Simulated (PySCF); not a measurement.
**A survey of ³¹P NMR shifts**

[PySCF 2.14.0 with density-fitted response routines: structure optimised with GFN2-xTB; NMR shieldings at PBE0/pcSseg-1/GIAO; in vacuum; one conformer; no relativistic terms; equivalent nuclei averaged]

Shieldings were converted by a linear fit to measured shifts: ³¹P (scatter 18.1 ppm rms vs H3PO4, solution or neat liquid). A few per cent of atoms miss by over 2 rms, more outside the fitted compound classes.

Question: Give the ³¹P shifts of `CC1=CC[P@](P)(=S)C1`, `C#CC[P@](C)(=O)P(C)C`, `CC[P@@H](=S)C#CPC`, `CC1=C[P@@]1(=O)CP(C)C`, `CSc1occ(C)p1`, `O=[PH]1CCPCC1`, `C=CC/P=P/CCOC`, `O=[P@@H](P)C1CCC1`.

Answer: 
| compound | environment | δ (ppm) |
| --- | --- | --- |
| [CH3:1][C:2]1=[CH:3][CH2:4][P@:5]([PH2:6])(=[S:7])[CH2:8]1 | P5: phosphorus bonded to 2 C, P, S, in a 5-membered ring | 34.3 |
| [CH3:1][C:2]1=[CH:3][CH2:4][P@:5]([PH2:6])(=[S:7])[CH2:8]1 | P6: phosphorus bonded to P, 2 H | -92.8 |
| [CH:1]#[C:2][CH2:3][P@:4]([CH3:5])(=[O:6])[P:7]([CH3:8])[CH3:9] | P4: phosphorus bonded to 2 C, O, P | 34.9 |
| [CH:1]#[C:2][CH2:3][P@:4]([CH3:5])(=[O:6])[P:7]([CH3:8])[CH3:9] | P7: phosphorus bonded to 2 C, P | -68.4 |
| [CH3:1][CH2:2][P@@H:3](=[S:4])[C:5]#[C:6][PH:7][CH3:8] | P3: phosphorus bonded to 2 C, S, H | -10.9 |
| [CH3:1][CH2:2][P@@H:3](=[S:4])[C:5]#[C:6][PH:7][CH3:8] | P7: phosphorus bonded to 2 C, H | -116.1 |
| [CH3:1][C:2]1=[CH:3][P@@:4]1(=[O:5])[CH2:6][P:7]([CH3:8])[CH3:9] | P7: phosphorus bonded to 3 C | -57.7 |
| [CH3:1][C:2]1=[CH:3][P@@:4]1(=[O:5])[CH2:6][P:7]([CH3:8])[CH3:9] | P4: phosphorus bonded to 3 C, O, in a 3-membered ring | -77.0 |
| CSc1occ(C)p1 | phosphorus bonded to 2 C, in a 5-membered ring | 94.8 |
| [O:1]=[PH:2]1[CH2:3][CH2:4][PH:5][CH2:6][CH2:7]1 | P2: phosphorus bonded to 2 C, O, H, in a 6-membered ring | -6.5 |
| [O:1]=[PH:2]1[CH2:3][CH2:4][PH:5][CH2:6][CH2:7]1 | P5: phosphorus bonded to 2 C, H, in a 6-membered ring | -82.6 |
| [CH2:1]=[CH:2][CH2:3]/[P:4]=[P:5]/[CH2:6][CH2:7][O:8][CH3:9] | P5: phosphorus bonded to C, P | 555.6 |
| [CH2:1]=[CH:2][CH2:3]/[P:4]=[P:5]/[CH2:6][CH2:7][O:8][CH3:9] | P4: phosphorus bonded to C, P | 497.6 |
| [O:1]=[P@@H:2]([PH2:3])[CH:4]1[CH2:5][CH2:6][CH2:7]1 | P2: phosphorus bonded to C, O, P, H | 17.3 |
| [O:1]=[P@@H:2]([PH2:3])[CH:4]1[CH2:5][CH2:6][CH2:7]1 | P3: phosphorus bonded to P, 2 H | -192.9 |

Question: Order these by ³¹P shift, lowest first.
A. CSc1coc(C)p1
B. P[SiH2]C/C=C\Cl
C. C[P@@H](=O)c1ccsc1

Answer: B (-246.1 ppm, phosphorus bonded to Si, 2 H), C (-13.6 ppm, phosphorus bonded to 2 C, O, H), A (95.5 ppm, phosphorus bonded to 2 C, in a 5-membered ring).

Timing: 11 timed runs behind this (PBE0/pcSseg-1 NMR shielding; inputs of 14 to 21 atoms) took 22 to 83 s of wall time each (median 54 s), on one thread of various Arm Neoverse and Intel Xeon processors (where recorded). Some hosts were shared with other jobs, which can slow a run.
